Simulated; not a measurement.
All-electron atom: Ac49+ in [Kr] 4d4 (the NIST ground configuration). Method: non-relativistic Kohn-Sham, PBE, spin-polarised, spherical densities, point nucleus; open shells are filled with parallel spins first (spin-orbit coupling, left out, can overturn this in heavy ions); relativity is left out, which matters for an element this heavy; computed with a radial shooting solver on a logarithmic mesh with Libxc functionals.

Normalised radial functions P(r) = r R(r), r in bohr:

| r | 3d down |
|---|---|
| 0.001875 | 0.0002 |
| 0.002688 | 0.0007 |
| 0.003821 | 0.0020 |
| 0.005477 | 0.0056 |
| 0.007851 | 0.0153 |
| 0.01125 | 0.0408 |
| 0.01613 | 0.1046 |
| 0.02312 | 0.2524 |
| 0.03314 | 0.5617 |
| 0.0475 | 1.1158 |
| 0.06808 | 1.8948 |
| 0.09758 | 2.5969 |
| 0.1399 | 2.6569 |
| 0.1989 | 1.8439 |
| 0.285 | 0.7353 |
| 0.4086 | 0.1363 |
| 0.5856 | 0.0085 |
| 0.8394 | 0.0001 |

3d down: eigenvalue -5631.3 eV, 0 radial nodes, <r> = 0.144 bohr, 90 % of the charge inside 0.221 bohr.

The calculation behind this needed 0.13 s (wall time) on one thread (processor not recorded).
